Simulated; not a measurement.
All-electron atom: the silicon ion Si+ in [Ne] 3s2 3p1.

Calculated with a radial shooting solver on a logarithmic mesh with Libxc functionals: Dirac Kohn-Sham, BLYP, spin-unpolarised, spherical densities, point nucleus; open shells are shared between the two j in proportion to 2j + 1.

Energy parts (eV):
total: -7883.712
kinetic: 7907.630
electron-nucleus: -18704.116
Hartree: 3473.120
exchange-correlation: -560.345

Orbitals (lengths in bohr, moments of r in powers of bohr):
| orbital | occ. | eigenvalue (eV) | <r^2> |
|---|---|---|---|
| 1s1/2 | 2 | -1796.756 | 0.01668 |
| 2s1/2 | 2 | -148.7831 | 0.3863 |
| 2p1/2 | 2 | -105.4949 | 0.3629 |
| 2p3/2 | 4 | -104.8446 | 0.3658 |
| 3s1/2 | 2 | -18.9062 | 4.867 |
| 3p1/2 | 0.333333 | -11.5448 | 7.132 |
| 3p3/2 | 0.666667 | -11.5027 | 7.170 |

The highest occupied level is 3p3/2 at -11.503 eV. Summed over all electrons, <r^2> = 19.89 bohr^2, which gives a Langevin (diamagnetic) susceptibility term of -15.8 x 10^-6 cm^3/mol.

Cost: the run behind this took 0.11 s of wall time on one thread of Arm Neoverse N1. The host was shared with other jobs, which can slow a run.
